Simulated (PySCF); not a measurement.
Predicted microwave data (CAM-B3LYP/def2-SVPD in PySCF (dipole) on a GFN2-xTB geometry, gas phase) for one isomer of C4H8N2Si2:

```
Rotational constants : A = 1678, B = 910.0, C = 774.4 MHz
Dipole components    : |μa| = 4.00 D, |μb| = 2.66 D, |μc| = 2.03 D
Inertial defect      : -203.86 u·Å²
κ                    : -0.70
```

Question: Which candidate fits, each taken in the one conformer that was computed?
A. `[CH2:1]=[CH:2][C@@H:3]1[SiH2:4][NH:5][Si@H:6]1[C:7]#[N:8]` with C1–C2–C3–Si4 -130°
B. `[N:1]#[C:2][C@@H:3]1[CH:4]=[C:5]1[N:6]([SiH3:7])[SiH3:8]` with C4–C5–N6–Si7 3°
C. `[CH3:1][Si:2]([C:3]#[N:4])([C:5]#[N:6])[CH2:7][SiH3:8]` with C1–Si2–C7–Si8 55°
D. `[CH2:1]=[N:2][C@H:3]1[SiH2:4][C@@H:5]([C:6]#[N:7])[SiH2:8]1` with C1–N2–C3–Si4 129°, N2–C3–Si4–C5 128°, C3–Si4–C5–C6 -132°, Si4–C5–Si8–C3 12°, N2–C3–Si8–C5 -128°

Answer: C. It is C[Si](C#N)(C#N)C[SiH3], an asymmetric top, point group C1. The candidates at the same level (rigid rotor, commonest isotopes):

| SMILES | A (MHz) | B (MHz) | C (MHz) | μa (D) | μb (D) | μc (D) | Δ (u·Å²) | point group | rotor |
| --- | --- | --- | --- | --- | --- | --- | --- | --- | --- |
| N#C[C@@H]1C=C1N([SiH3])[SiH3] | 2229 | 960.6 | 749.0 | 4.61 | 0.74 | 1.94 | -78.12 | C1 | asymmetric top |
| C=N[C@H]1[SiH2][C@@H](C#N)[SiH2]1 | 2848 | 888.4 | 781.1 | 4.62 | 0.00 | 3.62 | -99.35 | Cs | asymmetric top |
| C=C[C@@H]1[SiH2]N[Si@H]1C#N | 1857 | 1083 | 781.5 | 2.83 | 2.09 | 1.46 | -92.21 | C1 | asymmetric top |
| C[Si](C#N)(C#N)C[SiH3] | 1678 | 910.0 | 774.4 | 4.00 | 2.66 | 2.03 | -203.86 | C1 | asymmetric top |

`C=C[C@@H]1[SiH2]N[Si@H]1C#N` has B 19 % too high; `C=N[C@H]1[SiH2][C@@H](C#N)[SiH2]1` has A 70 % too high; `N#C[C@@H]1C=C1N([SiH3])[SiH3]` has A 33 % too high. No structure here is proved a minimum.

Time and hardware: 4 timed runs behind this (TDDFT CAM-B3LYP/def2-SVPD; inputs of 16 atoms) took 1.8 to 1.9 min of wall time each, on one thread of Arm Neoverse N1 or Arm Neoverse V1. The hosts were shared, so the times are rough.
